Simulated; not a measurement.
Species: the roentgenium ion Rg6+. Configuration: [Xe] 4f14 5d10 5f14 6s1 6p6 6d6 (not the ground configuration). Calculated with a radial shooting solver on a logarithmic mesh with Libxc functionals: non-relativistic Kohn-Sham, PBE, spin-polarised, spherical densities, point nucleus; open shells are filled with parallel spins first (spin-orbit coupling, left out, can overturn this in heavy ions); relativity is left out, which matters for an element this heavy.

Normalised radial functions P(r) = r R(r), r in bohr:

r	5f up	6d up
0.0009424	0.0000	0.0000
0.001088	0.0000	0.0000
0.001267	0.0000	0.0000
0.001463	0.0000	0.0000
0.00169	0.0000	0.0001
0.001967	0.0000	0.0001
0.002272	0.0000	0.0001
0.002624	0.0000	0.0002
0.003055	0.0000	0.0003
0.003528	0.0000	0.0004
0.004074	0.0000	0.0006
0.004743	0.0000	0.0010
0.005477	0.0000	0.0015
0.006377	0.0001	0.0023
0.007364	0.0001	0.0034
0.008505	0.0002	0.0050
0.009901	0.0004	0.0075
0.01143	0.0007	0.0109
0.01321	0.0012	0.0157
0.01537	0.0021	0.0229
0.01775	0.0036	0.0322
0.0205	0.0059	0.0449
0.02387	0.0099	0.0625
0.02757	0.0160	0.0839
0.03209	0.0262	0.1118
0.03706	0.0411	0.1428
0.0428	0.0632	0.1767
0.04983	0.0975	0.2122
0.05755	0.1435	0.2402
0.06646	0.2055	0.2557
0.07737	0.2905	0.2489
0.08936	0.3890	0.2119
0.104	0.5065	0.1350
0.1201	0.6193	0.0280
0.1387	0.7155	-0.1005
0.1615	0.7723	-0.2335
0.1865	0.7557	-0.3237
0.2154	0.6464	-0.3454
0.2508	0.4171	-0.2698
0.2896	0.1000	-0.1063
0.3345	-0.2818	0.1143
0.3894	-0.6967	0.3441
0.4497	-1.0355	0.4866
0.5236	-1.2723	0.4950
0.6046	-1.3496	0.3483
0.6983	-1.2870	0.0772
0.8129	-1.1061	-0.2770
0.9388	-0.8763	-0.5998
1.084	-0.6376	-0.8441
1.262	-0.4138	-0.9708
1.458	-0.2487	-0.9568
1.684	-0.1343	-0.8349
1.96	-0.0614	-0.6374
2.263	-0.0254	-0.4374
2.635	-0.0084	-0.2570
3.043	-0.0025	-0.1346
3.514	-0.0006	-0.0599
4.091	-0.0001	-0.0208
4.725	0.0000	-0.0061

5f up: eigenvalue -165.01 eV, 1 radial node at r = 0.301 bohr, <r> = 0.696 bohr, 90 % of the charge inside 1.04 bohr. 6d up: eigenvalue -82.518 eV, 3 radial nodes at r = 0.124, 0.311, 0.723 bohr, <r> = 1.48 bohr, 90 % of the charge inside 2.11 bohr.

Time and hardware: the run behind this took 0.27 s on one thread (processor not recorded).
